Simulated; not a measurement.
Ionisation ladder of curium, from Cm66+ to Cm87+. Each ion is in the ground configuration listed by NIST, and IE = E(next ion) - E(this ion). Calculated with a radial shooting solver on a logarithmic mesh with Libxc functionals: scalar-relativistic Kohn-Sham, PBEsol, spin-polarised, spherical densities, finite nucleus; open shells are filled with parallel spins first (spin-orbit coupling, left out, can overturn this in heavy ions); Fermi nuclear charge, rms radius 5.8153 fm.

species,configuration,E (hartree),"IE, Delta-SCF (eV)","IE, NIST (eV)",kind,error (eV)
Cm66+,[Ar] 3d10 4s2,-27282.8947,5137.7,5110,theory,+27.7
Cm67+,[Ar] 3d10 4s1,-27094.0878,5228.1,5200,theory,+28.1
Cm68+,[Ar] 3d10,-26901.9598,8368.5,8270,theory,+98.5
Cm69+,[Ar] 3d9,-26594.4246,8547.4,8440,theory,+107.4
Cm70+,[Ar] 3d8,-26280.3152,8727.1,8620,theory,+107.1
Cm71+,[Ar] 3d7,-25959.6008,8907.5,8820,theory,+87.5
Cm72+,[Ar] 3d6,-25632.2580,9088.2,9000,theory,+88.2
Cm73+,[Ar] 3d5,-25298.2740,9320.9,9180,theory,+140.9
Cm74+,[Ar] 3d4,-24955.7362,9508.0,9630,theory,-122.0
Cm75+,[Ar] 3d3,-24606.3232,9695.9,9820,theory,-124.1
Cm76+,[Ar] 3d2,-24250.0055,9884.4,10020,theory,-135.6
Cm77+,[Ar] 3d1,-23886.7612,10073.2,10220,theory,-146.8
Cm78+,[Ar],-23516.5796,11088.6,10760,theory,+328.6
Cm79+,[Ne] 3s2 3p5,-23109.0823,11255.9,10920,theory,+335.9
Cm80+,[Ne] 3s2 3p4,-22695.4349,11420.2,11100,theory,+320.2
Cm81+,[Ne] 3s2 3p3,-22275.7517,11636.6,11270,theory,+366.6
Cm82+,[Ne] 3s2 3p2,-21848.1142,11807.0,12740,theory,-933.0
Cm83+,[Ne] 3s2 3p1,-21414.2160,11974.1,12950,theory,-975.9
Cm84+,[Ne] 3s2,-20974.1750,13404.0,13350,theory,+54.0
Cm85+,[Ne] 3s1,-20481.5866,13594.0,13550,theory,+44.0
Cm86+,[Ne],-19982.0169,28974,27740,theory,+1234.1
Cm87+,[He] 2s2 2p5,-18917.2366,29428,28180,theory,+1247.7

Reference values: NIST Atomic Spectra Database (exp. = measured, semi-emp. = semi-empirical, theory = theoretical value adopted there). The ionisation energy per charge of the ion left behind rises most, in proportion, at Cm86+ ([Ne]), from 158.07 to 333.04 eV. Open shells are spherical and high-spin; term and fine-structure splittings are not resolved. Spin-orbit splitting is averaged out at the scalar-relativistic level.

Timing: 23 timed runs behind this took 0.08 to 0.16 s of wall time each (median 0.13 s), on one thread (processor not recorded).
